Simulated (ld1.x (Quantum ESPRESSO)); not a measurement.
## Th: one change to a TM potential, before and after

* Element: Th
* Generator: ld1.x (Quantum ESPRESSO) 7.5
* Type: norm-conserving Troullier–Martins (Kleinman–Bylander form)
* Functional: PBE
* Relativity: scalar-relativistic
* Frozen core: [Rn]
* Valence charge: 4
* Reference configuration: 5f0 6d2 7s2 7p0
* Partial waves: 7p (bound, empty): rc 3.45 bohr; 6d (bound): rc 3.15 bohr; 5f (bound, empty): rc 2.00 bohr; 7s (bound): rc 2.95 bohr
* Local potential: the s channel
* Core correction: none

Change: reference 5f0 6d2 7s1.5 7p0.

Cutoffs: the cutoffs (Ry, on a coarse ladder) from which the occupation-weighted sum of valence levels, in a spherical-Bessel basis at the reference potential, stays within 10 and 1 mRy of its value at 400 Ry; they do not see the model core or the augmentation charge, which bear on the density cutoff. Errors are all-electron minus pseudo energies relative to the spin-unpolarised reference configuration.

Q: What does the change do?

A: The potential gets neither clearly harder nor softer (8 Ry and 18 Ry → 8 Ry and 18 Ry); the d channel sets the loose cutoff, while the largest relative change is in s, which becomes harder; neither file shows a bound ghost at the reference potential, the only one tested.

```tsv
quantity	base	changed
cutoff, loose	8 Ry	8 Ry
cutoff, tight	18 Ry	18 Ry
loose cutoff by channel (10 mRy a level)	d 8 Ry, s 6 Ry	d 8 Ry, s 8 Ry
bound ghosts	none	none
largest error over its own tests, meV	+1004	+1323
s: phases at 3.74 bohr within 0.05 rad from the reference energy up to (Ry; the scan ends near 5)	0.5	0.4
p: phases at 3.74 bohr within 0.05 rad from the reference energy up to (Ry; the scan ends near 5)	0.2	0.0
d: phases at 3.74 bohr within 0.05 rad from the reference energy up to (Ry; the scan ends near 5)	1.1	0.9
f: phases at 3.74 bohr within 0.05 rad from the reference energy up to (Ry; the scan ends near 5)	0.3	0.1
```

Base: The cutoffs count occupied waves only; the empty 5f level needs 60 Ry at the loose tolerance. Changed file: The cutoffs count occupied waves only; the empty 5f level needs 60 Ry at the loose tolerance. These tests converged, but a pseudo level misses the all-electron one widely, so the file describes the atom poorly there or has found another state: 5f1 6d1 7s2 7p0: 5f by 1.4 eV.

Of two timed runs behind this, the shorter needed 2.3 s of wall time and the longer 5.1 s, on one thread (processor not recorded).
